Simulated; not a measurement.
`B[SiH2]OBF` + `N#CO` → `BOC#N` + `FBO[SiH3]`  (cleavage of the B–Si bond)

Program: an electronic-structure code. Geometries: PBE0-D4/def2-TZVP. ΔE: electronic, gas phase. CCSD(T)/CBS adds triple-zeta CCSD(T) − MP2 to the extrapolated MP2 energy (def2 sets, frozen cores). This one scheme is used for every species. DFT in def2-TZVPP. Each species was taken in one conformer, which may not be the lowest.

```csv
level,ΔE (kJ/mol)
PBE0,-140.9
RPA@PBE/def2-TZVPP,-153.4
```

Task: What does CCSD(T)/CBS give? (An estimate is asked.)

Result: Computed: -150.8 kJ/mol. The listed levels differ from it by 9.9, -2.6 kJ/mol.

Largest T1 diagnostic among the species: 0.016.

Leaving LDA and LC-ωPBE aside and taking each functional with its dispersion term where it has one, the values, not all of them listed here, spread over 20.6 kJ/mol, from B2PLYP to revPBE-D4. LDA lies −5.2 kJ/mol from PBE without D4. From BLYP to BHLYP (50 % exact exchange), in def2-TZVPP and without D4, ΔE moves by −5.9 kJ/mol. At CCSD(T), def2-SVP lies −12.5 kJ/mol from the extrapolated value and def2-TZVPP −1.0 kJ/mol.

CCSD(T)/CBS has its own doubt, a few kJ/mol and more with outer-core shells, so smaller differences from it don't rank the levels.

Wall times of runs on species here (4 to 10 atoms): revPBE-D4/def2-TZVPP single point (4 runs), 1.2 to 2.5 s each; PBE0-D4/def2-TZVP vibrational analysis (4 runs), 22 s to 2.2 min each. They ran on 2 to 4 threads of AMD EPYC 7R13 or Arm Neoverse V1 (where recorded). Some hosts were shared with other jobs. The program was a development build.
